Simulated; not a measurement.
Program: an electronic-structure code.

Input:

```yaml
crystal:
  periodic: [false, false, false]
  atoms:
    - { symbol: Si, position_ang: [-0.059882, -0.052183, -0.033555] }
    - { symbol: O, position_ang: [-0.120832, 0.105128, 1.668953] }
    - { symbol: H, position_ang: [-0.900516, -0.160786, 2.184283] }
    - { symbol: Cl, position_ang: [2.09008, -0.118197, -0.387696] }
    - { symbol: H, position_ang: [-0.596607, 1.11846, -0.790375] }
    - { symbol: "N", position_ang: [-0.892377, -1.467583, -0.607647] }
    - { symbol: H, position_ang: [-0.689264, -2.402529, -0.282755] }
    - { symbol: H, position_ang: [-1.490502, -1.43321, -1.421009] }
basis:
  gaussian: { orbitals: "6-31G" }
hamiltonian:
  xc: r2scan
  dispersion: d4
md:
  timestep: 0.25
  n_steps: 25
  ensemble: nve
  temperature: 200.0
  initial_velocities: maxwell_boltzmann
  seed: 272729
  temperature_schedule: [{ n_steps: 10, end_temperature: 100.0 }]
```

Run as:

```bash
$ dft run input.yaml --threads 1 --pin off --max-ram 2048MiB --backend cpu --events-out ev --progress --plain --runs-dir out
```

**Question.** What does the program answer?

**Answer.** The input was rejected before any iteration.

```
Error: invalid value for `md.temperature_schedule`: only applies to ensemble: nvt_langevin, nvt_nose_hoover or npt_langevin, whose set-point it moves — drop it or switch ensemble
```

Run time: the r2SCAN-D4/6-31G dynamics run behind this (8 atoms in its input) lasted 0.03 s of wall time on one thread of Arm Neoverse V1. The host was shared, and the program was a development build.
